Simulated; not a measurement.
Species: K+. Configuration: [Ne] 3s2 3p5.5 4p0.5 (fractional occupations, a model configuration). Method: scalar-relativistic Kohn-Sham, LDA (Slater exchange, Perdew-Wang correlation), spin-polarised, spherical densities, finite nucleus; open shells are filled with parallel spins first; Fermi nuclear charge, rms radius 3.4349 fm; computed with a radial shooting solver on a logarithmic mesh with Libxc functionals.

Local quantities along the radius. ELF = 1/(1 + alpha^2) is the electron localisation function; alpha = (tau - tau_W)/tau_unif compares the Pauli kinetic energy density with that of the uniform gas (summed over spins). tau is taken from the large components.

```
   r/bohr * ELF (the largest magnitude, 1, reaches the edge; | marks zero)
 0.004584 |                                                      *
 0.006017 |                                                      *
 0.007961 |                                                      *
  0.01045 |                                                      *
  0.01383 |                                                      *
  0.01815 |                                                      *
  0.02401 |                                                      *
  0.03152 |                                                      *
   0.0417 |                                                      *
  0.05474 |                                                    *
  0.07242 |                                              *
  0.09506 |                            *
   0.1258 |             *
   0.1651 |                  *
   0.2184 |                                    *
   0.2867 |                                             *
   0.3794 |                                             *
    0.498 |                           *
   0.6589 |     *
   0.8648 |                      *
    1.135 |                                              *
    1.502 |                                               *
    1.971 |                                     *
    2.609 |      *
    3.424 |*
     4.53 |        *
    5.946 |          *
    7.868 |   *
    10.33 *
```

On this mesh the ELF has minima near r = 0.13, 0.66, 3.4 bohr, which separate the shells, and maxima near 0.33 (0.86), 1.3 (0.88), 5.2 (0.22).

Timing: the run behind this took 0.13 s of wall time on one thread (processor not recorded).
